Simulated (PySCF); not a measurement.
One of the candidates below gave these computed data.

All candidates are C5H5F3O2S.

- 13C NMR: chemical shifts (computed TMS as zero) by class: 149.0 (1 C), 146.0 (1 C), 129.9 (1 C), 56.9 (1 C), 27.3 (1 C) ppm [GIAO PBE0/pcSseg-1]
- 1H NMR: chemical shifts (computed TMS as zero) by class: 7.04 (1 H), 3.05 (2 H), 2.85 (2 H) ppm [GIAO PBE0/pcSseg-1]
- NMR, other nuclei: isotropic shieldings of nuclei other than C and H, by class: 89 (2 O), 244 (3 F), 172 (1 S) ppm [GIAO PBE0/pcSseg-1]
- Dipole: 6.46 D [PBE0/pcSseg-1]
- Rotational structure: rotational constants A, B, C: 1.571, 0.832, 0.686 GHz [GFN2-xTB]

The electronic properties come from PySCF, for the isolated species, density fitting. Levels stand in brackets. The structure is a single GFN2-xTB conformer in the gas phase; no vibrational or solvent corrections. NMR values are class means; diastereotopic atoms form classes of their own.

Question: Which candidate is it?
A. `C=C(C(F)=C(F)F)S(C)(=O)=O`
B. `C=C/C=C\S(=O)(=O)C(F)(F)F`
C. `O=S1(=O)CCC=C1C(F)(F)F`

Answer: C. It is `O=S1(=O)CCC=C1C(F)(F)F`. Numbering: `[O:1]=[S:2]1(=[O:3])[CH2:4][CH2:5][CH:6]=[C:7]1[C:8]([F:9])([F:10])[F:11]`. 5 carbons fall into 5 classes; from least to most shielded: fully substituted alkene carbon [C7] (149.0 ppm), alkene CH carbon [C6] (146.0 ppm), CF3 carbon [C8] (129.9 ppm), ring sp3 carbon bound to sulfur [C4] (56.9 ppm), allylic carbon [C5] (27.3 ppm). Hydrogen classes from least to most shielded: 1 H on an alkene CH carbon, C6 (7.04 ppm), 2 H on an sp3 carbon bound to sulfur, C4 (3.05 ppm), 2 H on an allylic carbon, C5 (2.85 ppm). The other shieldings belong to: 89 ppm, sulfonyl oxygen [O1/O3]; 244 ppm, fluorine of a CF3 group [F9/F10/F11]; 172 ppm, sulfonyl sulfur [S2]. The optimised geometry has point group C1 and is an asymmetric top.

The others, at the same levels:
- `C=C/C=C\S(=O)(=O)C(F)(F)F` fails: its computed 13C shifts are 157.3 (1 C), 140.8 (1 C), 139.6 (1 C), 133.1 (1 C), 131.0 (1 C) ppm, 1H shifts are 8.42 (1 H), 7.23 (1 H), 6.21 (1 H), 6.10 (1 H), 6.09 (1 H) ppm and rotational constant A is 1.484 GHz (against 1.571 GHz).
- `C=C(C(F)=C(F)F)S(C)(=O)=O` fails: its computed 13C shifts are 169.1 (1 C), 153.8 (1 C), 135.3 (1 C), 133.7 (1 C), 49.3 (1 C) ppm, 1H shifts are 6.74 (1 H), 6.74 (1 H), 2.78 (3 H) ppm and smallest rotational constant is 0.603 GHz (against 0.686 GHz).

Each candidate is one conformer, not necessarily the lowest. The conformers computed, where there is a choice (atom-mapped SMILES and torsion angles):
- `[CH2:1]=[CH:2]/[CH:3]=[CH:4]\[S:5](=[O:6])(=[O:7])[C:8]([F:9])([F:10])[F:11]`: C1–C2–C3–C4 177°, C3–C4–S5–O6 165°, C4–S5–C8–F9 -177°
- `[CH2:1]=[C:2]([C:3]([F:4])=[C:5]([F:6])[F:7])[S:8]([CH3:9])(=[O:10])=[O:11]`: C1–C2–C3–F4 27°, C1–C2–S8–C9 93°

The conformers of `O=S1(=O)CCC=C1C(F)(F)F` aren't listed.

Time and hardware: 3 timed runs behind this (PBE0/pcSseg-1 NMR shielding; inputs of 16 atoms) took 31 to 48 s of wall time each, on one thread (processor not recorded).
